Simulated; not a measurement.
La+, 56 electrons, occupied as [Xe] 5d2. Method: scalar-relativistic Kohn-Sham, LDA (Slater exchange, Perdew-Wang correlation), spin-polarised, spherical densities, finite nucleus; open shells are filled with parallel spins first (spin-orbit coupling, left out, can overturn this in heavy ions); Fermi nuclear charge, rms radius 4.855 fm; computed with a radial shooting solver on a logarithmic mesh with Libxc functionals.

Normalised radial functions P(r) = r R(r), r in bohr:

```
   r/bohr * 5p down (the largest magnitude, 0.851, reaches the edge; | marks zero)
0.0008821                             *
 0.001186                             *
 0.001594                             *
 0.002144                             *
 0.002882                             *
 0.003875                             *
  0.00521                             *
 0.007061                             |*
 0.009493                             |*
  0.01276                             | *
  0.01716                             | *
  0.02307                             |   *
  0.03102                             |    *
   0.0417                             |     *
  0.05607                             |      *
  0.07538                             |    *
   0.1013                             |*
   0.1363                         *   |
   0.1832                    *        |
   0.2483                     *       |
   0.3338                             |*
   0.4488                             |           *
   0.6034                             |            *
   0.8112                             |*
    1.091            *                |
    1.466  *                          |
    1.971     *                       |
    2.651               *             |
    3.564                       *     |
    4.791                            *|
    6.442                             *
    8.661                             *
```

5p down: eigenvalue -26.046 eV, 3 radial nodes at r = 0.109, 0.325, 0.828 bohr, <r> = 1.81 bohr, 90 % of the charge inside 2.64 bohr.

Time and hardware: the calculation behind this took 2.1 s (wall time) on one thread (processor not recorded).
